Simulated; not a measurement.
Consider the formal exchange of groups at the Sn–C bond: `[SiH3][CH2][SnH2][Cl]` + `CSCF` → `FC[S][SnH2][Cl]` + `CC[SiH3]`.

Program: an electronic-structure code. Geometries: PBE0-D4/def2-TZVP. ΔE: electronic, gas phase. CBS: MP2 limit from def2 TZ/QZ plus the TZ coupled-cluster correction, frozen cores. Functionals use def2-TZVPP. B3LYP here is the variant with VWN-RPA as its local correlation; programs differ in this. Elements past krypton have def2 core potentials. For Sn outer-core shells are correlated without core-valence functions, which leaves a few kJ/mol of doubt a bond. Each species was taken in one conformer, which may not be the lowest.

```json
{"level": "B3LYP-D4", "ΔE (kcal/mol)": "-14.7"}
{"level": "PBE", "ΔE (kcal/mol)": "-14.3"}
{"level": "r2SCAN", "ΔE (kcal/mol)": "-14.4"}
{"level": "B3LYP", "ΔE (kcal/mol)": "-14.6"}
{"level": "CCSD(T)/def2-TZVPP", "ΔE (kcal/mol)": "-12.9"}
{"level": "HF/def2-QZVPP", "ΔE (kcal/mol)": "-14.9"}
{"level": "MP2/def2-QZVPP", "ΔE (kcal/mol)": "-12.9"}
{"level": "HF/CBS(def2)", "ΔE (kcal/mol)": "-14.9"}
```

Task: What does CCSD(T)/CBS give? (Estimate.)

Result: The calculation gave: -13.2 kcal/mol. The listed levels differ from it by -1.5, -1.1, -1.2, -1.4, 0.3, -1.7, 0.3, -1.7 kcal/mol.

Largest T1 diagnostic among the species: 0.012.

In def2-TZVPP, CCSD(T) changes the Hartree–Fock value by +2.2 kcal/mol (the triples alone add +0.1 kcal/mol) and MP2 changes it by +2.3 kcal/mol.

CCSD(T)/CBS has its own doubt, a few kJ/mol and more with outer-core shells, so smaller differences from it don't rank the levels.

Wall-clock times of runs on species here (9 to 11 atoms): PBE0-D4/def2-TZVPP single point (4 runs), 2.4 to 7 s each; MP2/def2-QZVPP single point (4 runs), 25 to 37 s each; PBE0-D4/def2-TZVP relaxation (4 runs), 15 to 91 s each; CCSD(T)/def2-TZVPP single point (4 runs), 73 s to 8 min each. They ran on 2 to 4 threads of Arm Neoverse N1 or Arm Neoverse V1 (where recorded). Some hosts were shared, so the times are rough. The program was a development build.
